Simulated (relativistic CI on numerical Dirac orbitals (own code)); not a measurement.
## Radial parameters of Lv75+

Computed by Dirac-Coulomb-Breit CI, orbitals from a KLI potential per configuration, a model potential for QED, unscaled Slater integrals (own radial code, finite nucleus).

Slater integrals F^k, G^k are unscaled and averaged over j, outside the closed core [Ar] 3d10; ζ comes from projecting the Hamiltonian with its Breit term on Σ l·s of the shell.

- 4s2 4p6 4d5: F^2(4d,4d) = 440760, F^4(4d,4d) = 300010, ζ(4d) = 603980 cm⁻¹; <r>(4d) = 0.2239, <r^2>(4d) = 0.05757 (bohr units).
- 4s2 4p6 4d4 4f: F^2(4d,4d) = 440580, F^4(4d,4d) = 299890, ζ(4d) = 603550, F^2(4d,4f) = 447490, F^4(4d,4f) = 288900, G^1(4d,4f) = 419520, G^3(4d,4f) = 300240, G^5(4d,4f) = 224000, ζ(4f) = 138290 cm⁻¹; <r>(4d) = 0.224, <r^2>(4d) = 0.05763, <r>(4f) = 0.2039, <r^2>(4f) = 0.0468 (bohr units).
- 4s2 4p5 4d6: ζ(4p) = 6.0128e+06, F^2(4d,4d) = 440750, F^4(4d,4d) = 300000, F^2(4p,4d) = 439730, G^1(4p,4d) = 532780, G^3(4p,4d) = 341200, ζ(4d) = 603370 cm⁻¹; <r>(4p) = 0.2198, <r^2>(4p) = 0.05536, <r>(4d) = 0.2239, <r^2>(4d) = 0.05757 (bohr units).

**Question.** Give the Racah parameters of the d shell in 4s2 4p6 4d5.

**Answer.** B = F²/49 − 5F⁴/441 = 5594 cm⁻¹ and C = 35F⁴/441 = 23811 cm⁻¹.

Averages of the first 9 configurations, taken without configuration mixing, which lowers the lowest level and can move excited configurations by several eV; other configurations of the list can lie among them:

```tsv
Configuration	Parity	States	Average energy above the lowest level (eV)
4s2 4p6 4d5	even	252	377.9
4s2 4p6 4d4 4f	odd	2940	881.0
4s2 4p5 4d6	odd	1260	1219.9
4s 4p6 4d5 4f	odd	7056	2715.4
4p6 4d7	even	120	4065.3
4p5 4d8	odd	270	4902.8
4s2 4p6 4d3 5s2	even	120	3404.6
4s2 4p6 4d2 4f 5s2	odd	630	3905.4
4s 4p6 4d3 4f 5s2	odd	3360	5744.8
```

Time and hardware: the calculation behind this took 1 s (wall time) on one thread of Arm Neoverse V2. The host was shared with other jobs.
